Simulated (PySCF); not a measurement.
Several molecules and their computed UV-vis stick spectra, shuffled. Method used: TDDFT CAM-B3LYP/def2-SVPD, vertical, gas phase, core orbitals frozen in the response, def2 core potentials past Kr in PySCF 2.14.0, density-fitted response routines. Geometries: PBE0-D3(BJ)/def2-SVP; one conformer of each isolated species. Triplets are in the Tamm–Dancoff approximation. Atoms past krypton carry core potentials; spin–orbit coupling is left out. Ions are computed without counter-ions or solvent.

A. `[H][Bi]([H])[CH](C)C`
B. `O=C1C=CSC=C1`
C. `C=CC[P@@H+](C)CCC#N`
D. `[OH][Au]<-[P](F)(F)F`
E. `CCC1=CCC(F)=C1`

Lowest singlet levels (six at most, fewer where fewer were computed) with oscillator strengths:

1. 310 nm (f 0.000); 250 nm (f 0.036); 245 nm (f 0.293); 236 nm (f 0.000); 205 nm (f 0.000); 194 nm (f 0.076); T1 3.22 eV
2. 228 nm (f 0.055); 217 nm (f 0.022); 204 nm (f 0.252); 187 nm (f 0.124); 179 nm (f 0.009); 172 nm (f 0.422); T1 4.41 eV
3. 174 nm (f 0.370); 166 nm (f 0.003); 165 nm (f 0.000); 159 nm (f 0.029); 158 nm (f 0.057); 157 nm (f 0.001); T1 4.26 eV
4. 239 nm (f 0.000); 222 nm (f 0.040); 216 nm (f 0.040); 214 nm (f 0.073); 206 nm (f 0.036); 186 nm (f 0.000); T1 5.00 eV
5. 246 nm (f 0.062); 205 nm (f 0.002); 189 nm (f 0.014); 183 nm (f 0.015); 179 nm (f 0.023); 171 nm (f 0.013)

Problem. Which spectrum belongs to which structure?

Solution. 1 = B, 2 = A, 3 = C, 4 = D, 5 = E.
- A: S1 at 5.44 eV, HOMO→LUMO (95%); Löwdin shares by element: HOMO bismuth 47%, carbon 35% (atoms not listed hold the other 17%); LUMO bismuth 47%, hydrogen 17% or more, carbon 8% or more (atoms not listed hold the other 28%); HOMO -7.94 and LUMO 0.46 eV; point group Cs.
- B: S1 at 3.99 eV, HOMO-1→LUMO (96%); Löwdin shares by element: HOMO sulfur 31%, carbon 25% or more, oxygen 20% (atoms not listed hold the other 25%); LUMO carbon 49% or more, oxygen 20% (atoms not listed hold the other 31%); HOMO -8.22 and LUMO -0.65 eV; point group C2v, 3 of its 6 listed states under f = 0.0005.
- C: S1 at 7.11 eV, HOMO→LUMO (96%); Löwdin shares by element: HOMO carbon 82% or more (atoms not listed hold the other 18%); LUMO carbon 57% or more, phosphorus 12% (atoms not listed hold the other 30%); HOMO -13.18 and LUMO -3.33 eV.
- D: S1 at 5.18 eV, HOMO→LUMO (94%); for S1 the Löwdin share of gold is 16% in HOMO and 42% in LUMO; HOMO -9.17 and LUMO -0.68 eV.
- E: S1 at 5.04 eV, HOMO→LUMO (97%); Löwdin shares by element: HOMO carbon 79% or more (atoms not listed hold the other 21%); LUMO carbon 64% or more (atoms not listed hold the other 36%); HOMO -7.47 and LUMO 0.63 eV.
D and E have S1 within 0.15 eV of each other; their strongest listed levels stand at 5.80 eV (f 0.073) and 5.04 eV (f 0.062).

Run times: 5 timed runs behind this (TDDFT CAM-B3LYP/def2-SVPD; inputs of 7 to 22 atoms) took 30 s to 9.6 min of wall time each (median 1.8 min), on one thread of Arm Neoverse N1 or Arm Neoverse V2 (where recorded). Some hosts were shared with other jobs, which can slow a run.
